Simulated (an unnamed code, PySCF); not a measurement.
BFO, triplet, geometry from GFN2-xTB (a higher spin typed on purpose: for a closed-shell molecule this is an excited state). Base run: CASSCF(6,6)/6-31G (PySCF).

PySCF was given this input:
```python
from pyscf import gto, scf, mcscf
import numpy

mol = gto.Mole()
mol.atom = '''
    F    -0.997766    0.232658    0.132884
    B     0.045214   -0.546691   -0.352082
    O     1.094228    0.079941    0.070556
'''
mol.basis = '6-31g'
mol.charge = 0
mol.spin = 2
mol.verbose = 4
mol.build()

mf = scf.ROHF(mol)
mf.kernel()
mc = mcscf.CASSCF(mf, 6, 6)
mc.fix_spin_(ss=2.0)
mc.kernel()
occ = numpy.linalg.eigvalsh(mc.fcisolver.make_rdm1(mc.ci, mc.ncas, mc.nelecas))[::-1]
ss = mc.fcisolver.spin_square(mc.ci, mc.ncas, mc.nelecas)[0]
print('natural occupations', occ.round(4), ' <S^2>', round(ss, 4))
```

Programs used: unnamed code, PySCF; a row that names a program was run with it.

Variants of this job, named by their change:

```
change                                                ΔE vs base (kcal/mol)                           natural occupations  <S^2> of the state
----------------------------------------------------  ---------------------  --------------------------------------------  ------------------
base                                                                  0.000                 1.98 1.97 1.00 1.00 0.03 0.02                2.00
correction = SC-NEVPT2                                                  [?]                 1.98 1.97 1.00 1.00 0.03 0.02                2.00
active space = 4 electrons, 4 orbitals                                  [?]                                           [?]                2.00
active space = 8 electrons, 7 orbitals                                -1.04            2.00 1.98 1.97 1.00 1.00 0.03 0.02                2.00
solver = newton                                                       0.000                 1.98 1.97 1.00 1.00 0.03 0.02                2.00
code = unnamed                                                         0.007                                             -                   -
conv_tol = 1e-5                                                       0.000                 1.98 1.97 1.00 1.00 0.03 0.02                2.00
fix_spin_ = off                                                       0.000                 1.98 1.97 1.00 1.00 0.03 0.02                2.00
code = unnamed; correction = SC-NEVPT2, all electrons                 -124.9                                             -                   -
orbitals = fixed (CASCI)                                                [?]                                           [?]                2.00
active space = 10 electrons, 9 orbitals                              -29.83  2.00 1.98 1.98 1.98 1.00 1.00 0.02 0.02 0.01                2.00
```

Some entries are withheld; supply them.


- correction = SC-NEVPT2, ΔE vs base (kcal/mol): -121.7
- active space = 4 electrons, 4 orbitals, ΔE vs base (kcal/mol): 22.32
- active space = 4 electrons, 4 orbitals, natural occupations: 1.98 1.00 1.00 0.02
- orbitals = fixed (CASCI), ΔE vs base (kcal/mol): 27.97
- orbitals = fixed (CASCI), natural occupations: 2.00 1.99 1.00 1.00 0.01 0.00

Active orbitals are taken around the Fermi level unless the row says otherwise; CASSCF can end in different local minima, and two programs can end on different orbitals. State-averaged rows give the lowest state.

Open shells are given as the SCF converged; they aren't shown to be the lowest states, and a large step between rows can be another state.

The unnamed code warned in this series: other orbitals give a lower active-space energy.
